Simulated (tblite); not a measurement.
Compound: C4H13FSi3.
Atom-mapped SMILES: `[CH3:1][Si@@H:2]1[CH2:3][Si@H:4]([CH2:5][SiH3:6])[C@H:7]1[F:8]` (hydrogens: H9, H10, H11 on C1; H12 on Si2; H13, H14 on C3; H15 on Si4; H16, H17 on C5; H18, H19, H20 on Si6; H21 on C7)

Computed geometry: GFN2-xTB, gas phase.

Task: What internal coordinates does the optimisation give?

Result: 
```tsv
bond	length (Å)
C1–Si2	1.897
Si2–C3	1.922
C3–Si4	1.924
Si4–C5	1.896
C5–Si6	1.901
Si4–C7	1.938
C7–F8	1.399
Si2–C7	1.939
C1–H9, C1–H10, C1–H11	1.085
Si2–H12	1.465
C3–H13	1.087
C3–H14	1.086
Si4–H15	1.464
C5–H16	1.090
C5–H17	1.089
Si6–H18, Si6–H19, Si6–H20	1.465
C7–H21	1.093
```

Bonds in one row agree within 0.01 Å and their mean is given. A selection of angles:
```tsv
angle	degrees
Si2–C1–H9	111.3
H9–C1–H10	107.8
C1–Si2–C3	113.5
C1–Si2–C7	113.3
C1–Si2–H12	112.2
C3–Si2–C7	87.1
C3–Si2–H12	115.6
C7–Si2–H12	112.8
Si2–C3–Si4	93.4
Si2–C3–H13	115.0
Si2–C3–H14	113.5
Si4–C3–H13	115.2
Si4–C3–H14	113.4
H13–C3–H14	106.3
C3–Si4–C5	114.6
C3–Si4–C7	87.1
C3–Si4–H15	114.7
C5–Si4–C7	112.8
C5–Si4–H15	112.7
C7–Si4–H15	112.6
Si4–C5–Si6	114.8
Si4–C5–H16	109.0
Si4–C5–H17	108.6
Si6–C5–H16	108.9
Si6–C5–H17	109.1
H16–C5–H17	106.1
C5–Si6–H18	109.2
H18–Si6–H19	109.1
Si4–C7–F8	113.2
Si4–C7–H21	116.6
F8–C7–H21	104.7
Si2–C7–Si4	92.4
Si2–C7–F8	113.3
Si2–C7–H21	116.8
```

Dihedral angles: C1–Si2–C3–Si4 -112° (anticlinal); Si2–C3–Si4–C5 112° (anticlinal); C3–Si4–C5–Si6 -166° (antiperiplanar); C3–Si4–C7–F8 -115° (anticlinal); C1–Si2–C7–Si4 113° (anticlinal).

The 4-membered ring Si2–C3–Si4–C7 has internal angles of 87.1° to 93.4°; it is almost planar, 0.02 Å rms from its mean plane, widest ring torsion 2°. The 7 C–Si bonds span 1.896 Å (Si4–C5, drawn single) to 1.939 Å (Si2–C7, drawn single), a spread of 0.043 Å. Si4 (SiH silicon) has angles from 87.1° to 114.7°. Si2 (SiH silicon) has angles from 87.1° to 115.6°. Si6 (SiH3 silicon) is tetrahedral (angles from 108.7° to 110.4°).

Point group: C1 (no symmetry element, even within 0.4 Å). Its GFN2-xTB frequencies are all real (lowest 20 cm⁻¹). The numbers are those of one conformer. 3 starts were optimised and ended at 0.00, 0.11 and 0.12 kcal/mol (GFN2-xTB); the lowest of these is shown.

On one thread, Arm Neoverse N1 (aarch64), no GPU, shared host, this took 2.7 s. These figures are those of the optimisation.
